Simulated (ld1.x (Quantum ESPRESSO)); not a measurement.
**What one change does to a pseudopotential (Np (Z = 93), TM)**

```json
{
  "Element": "neptunium",
  "Generator": "ld1.x (Quantum ESPRESSO) 7.5",
  "Type": "norm-conserving Troullier–Martins (Kleinman–Bylander form)",
  "Functional": "PW91",
  "Relativity": "scalar-relativistic",
  "Frozen core": "[Xe] 4f14 5d10",
  "Valence charge": "15",
  "Reference configuration": "5f4 6s2 6p6 6d1 7s0 7p0 (charge +2)",
  "Partial waves": "6p (bound): rc 2.70 bohr; 6d (bound): rc 2.25 bohr; 5f (bound): rc 1.60 bohr; 6s (bound): rc 1.60 bohr",
  "Local potential": "the s channel",
  "Core correction": "a·sin(br)/r model core inside 0.95 bohr"
}
```

Change: wave 6s (bound): rc 1.60 bohr becomes 6s (bound): rc 1.76 bohr.

Cutoffs: the cutoffs (Ry, on a coarse ladder) from which the occupation-weighted sum of valence levels, in a spherical-Bessel basis at the reference potential, stays within 10 and 1 mRy of its value at 400 Ry; they do not see the model core or the augmentation charge, which bear on the density cutoff. Errors are all-electron minus pseudo energies relative to the spin-unpolarised reference configuration.

Q: Predict the effect on cutoff, ghosts and configuration errors.

A: The potential gets neither clearly harder nor softer (100 Ry and 120 Ry → 100 Ry and 120 Ry); the f channel sets the loose cutoff, while the largest relative change is in s, which becomes softer; of the 7 tests that both files solve, the error grows in 4 and shrinks in 1 by more than 15 % and 0.3 meV (median size 116.2 → 241.6 meV); the range in which the f phases agree widens (upper end 0.7 → at the end of the scan); neither file shows a bound ghost.

| quantity | base | changed |
| --- | --- | --- |
| cutoff, loose | 100 Ry | 100 Ry |
| cutoff, tight | 120 Ry | 120 Ry |
| loose cutoff by channel (10 mRy a level) | p 10 Ry, d 8 Ry, f 90 Ry, s 50 Ry | p 10 Ry, d 8 Ry, f 90 Ry, s 40 Ry |
| bound ghosts | none | none |
| error for 5f4 6s2 6p6 6d1 7s2 7p0, meV [ΔE -19.15 eV] | +179 | +373 |
| error for 5f4 6s2 6p6 6d1 7s1 7p0, meV [ΔE -12.29 eV] | +115 | +242 |
| error for 5f4 6s2 6p6 6d0 7s0 7p0, meV [ΔE 18.42 eV] | -14 | -14 |
| error for 5f3 6s2 6p6 6d2 7s1 7p0, meV [ΔE -8.58 eV] | +145 | +326 |
| error for 5f5 6s2 6p6 6d1 7s0 7p0, meV [ΔE -11.81 eV] | -39 | -33 |
| error for 5f4 6s2 6p6 6d0 7s2 7p1, meV [ΔE -17.57 eV] | +259 | +494 |
| error for 5f4 6s2 6p6 6d1 7s0 7p2, meV [ΔE -12.35 eV] | +116 | +126 |
| s: phases at 2.96 bohr within 0.05 rad from the reference energy up to (Ry; the scan ends near 5) | -1.2 | -1.5 |
| p: phases at 2.96 bohr within 0.05 rad from the reference energy up to (Ry; the scan ends near 5) | -0.5 | -0.5 |
| d: phases at 2.96 bohr within 0.05 rad from the reference energy up to (Ry; the scan ends near 5) | 1.6 | 1.6 |
| f: phases at 2.96 bohr within 0.05 rad from the reference energy up to (Ry; the scan ends near 5) | 0.7 | to the end of the scan |

Timing: of two timed runs behind this, the shorter needed 4 s of wall time and the longer 5.6 s, on one thread (processor not recorded).
